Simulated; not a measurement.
PBE exchange is replaced step by step with exact exchange (0 % is PBE, 25 % PBE0; no dispersion term), basis def2-SVP. System: C9H28Si13, a nanocrystal cut from zinc blende SiC (hydrogen-capped). Charge 0, multiplicity 1. Geometry: PBE-D4/def2-SVP.

Geometry of the singlet:

Cartesian coordinates in Å:
```
Si -0.4995 -3.2951 -0.3216
Si -2.5476 -1.3844 -1.6743
Si 2.5632 -2.7880 -0.6283
Si 1.1625 -2.3168 2.1191
Si -0.8724 -0.4002 0.7548
Si 0.7771 0.5720 3.2061
Si 2.1708 0.1173 0.4579
Si -1.2701 2.4834 1.8521
Si 0.5072 -0.8616 -1.9839
Si -1.5538 1.0523 -3.3492
Si 0.1218 2.0292 -0.8965
Si -2.9326 1.5050 -0.5877
Si 1.7888 3.0191 1.5571
C 1.1896 -3.3769 0.5433
C -0.8579 -1.4929 -0.8095
C -2.8840 0.4238 -2.1485
C 2.1784 -0.9869 -1.0884
C 0.8129 -0.5097 1.6430
C -1.2450 1.4108 0.2826
C 0.4229 2.3697 2.7054
C 1.7903 1.9235 0.0066
C 0.1153 0.9379 -2.4520
H -0.4982 -4.1619 -1.5565
H -1.5818 -3.7967 0.6019
H -3.6260 -1.8889 -0.7477
H -2.5418 -2.2566 -2.9055
H 2.6032 -3.6492 -1.8664
H 3.9079 -2.8809 0.0494
H 0.0918 -2.8108 3.0602
H 2.4894 -2.4038 2.8321
H -1.9515 -0.8951 1.6885
H -0.2928 0.0727 4.1452
H 2.1051 0.4778 3.9162
H 3.5108 0.0357 1.1493
H -2.3553 1.9992 2.7815
H -1.5748 3.9139 1.4813
H 0.5294 -1.7188 -3.2269
H -1.5356 0.2101 -4.6008
H -1.8384 2.4787 -3.7495
H -0.1614 3.4626 -1.2782
H -4.0141 1.0221 0.3468
H -3.2337 2.9379 -0.9521
H 3.1294 2.9548 2.2462
H 1.5230 4.4566 1.1843
H 1.3871 -4.4340 0.8325
H -3.8783 0.4787 -2.6468
H 2.9732 -0.6191 -1.7774
H 0.3960 2.9939 3.6271
H 2.5859 2.2867 -0.6839
H 0.9133 1.3026 -3.1389
```

Single mean-field runs in def2-SVP are fitted with def2-universal-jkfit.

```
exact exchange (%)  HOMO (eV)  LUMO (eV)  gap (eV)
                 0      -6.52      -1.56      4.96
                10      -6.98      -1.26      5.72
                15      -7.21      -1.11      6.10
                25      -7.67      -0.81      6.86
                35      -8.14      -0.51      7.64
                50      -8.86      -0.05      8.81
```

Problem. Fit a straight line to the column «gap (eV)» against the share of exact exchange and predict its value at 5 %.

Solution. With x = exact exchange (%) and y = gap (eV): mean x = 22.5, mean y = 6.682; Σ(x − x̄)(y − ȳ) = 126.1, Σ(x − x̄)² = 1638; slope b = 0.07698, intercept a = ȳ − b·x̄ = 4.95. The residuals of the fitted rows reach 0.01. At x = 5 the line gives 4.95 + (0.07698 × 5) = 5.33; the run gave 5.34, 0.01 more than the line.

Time and hardware: 7 timed runs behind this (inputs of 50 atoms) took 10 to 14 s of wall time each (median 13 s), on one NVIDIA H100 GPU, with 2 threads of AMD EPYC 7R13. Among them: PBE-D4/def2-SVP single point, 12 s. Launch command: `dft run in.yaml --threads 2 --pin off --events-out ev --progress --plain --max-ram 32768MiB --backend cuda --devices 0, --max-vram 18GiB`. The hosts and some GPUs were shared, and the program was a development build.
